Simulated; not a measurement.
Species: Bk XLIX. Configuration: [Kr] 4d10 4f3 (the NIST ground configuration). Calculated with a radial shooting solver on a logarithmic mesh with Libxc functionals: non-relativistic Kohn-Sham, LDA (Slater exchange, Perdew-Wang correlation), spin-unpolarised, spherical densities, point nucleus; relativity is left out, which matters for an element this heavy.

Unscreened Slater integrals over Kohn-Sham orbitals (cm^-1).

integral,value
"F0(4f,4f)",718240
"F2(4f,4f)",387310
"F4(4f,4f)",254590
"F6(4f,4f)",186890
"F0(4f,4d)",672950
"F2(4f,4d)",333880
"F4(4f,4d)",215980
"G1(4f,4d)",327520
"G3(4f,4d)",230340
"G5(4f,4d)",170590
"F0(4f,4p)",656950
"F2(4f,4p)",324400
"G2(4f,4p)",235610
"G4(4f,4p)",177510
"F0(4f,4s)",651790
"G3(4f,4s)",195270
"F0(4d,4d)",647190
"F2(4d,4d)",330830
"F4(4d,4d)",225480
"F0(4d,4p)",633140
"F2(4d,4p)",324140
"G1(4d,4p)",391630
"G3(4d,4p)",253830
"F0(4d,4s)",628280
"G2(4d,4s)",297160
"F0(4p,4p)",622290
"F2(4p,4p)",325350
"F0(4p,4s)",617820
"G1(4p,4s)",415550
"F0(4s,4s)",613900

Derived for the open shells (J is the average intra-shell exchange parameter used in DFT+U). 4f: F4/F2 = 0.657, F6/F2 = 0.483, J = (286 F2 + 195 F4 + 250 F6)/6435 = 32190 cm^-1.

Cost: the run behind this took 0.09 s of wall time on one thread (processor not recorded).
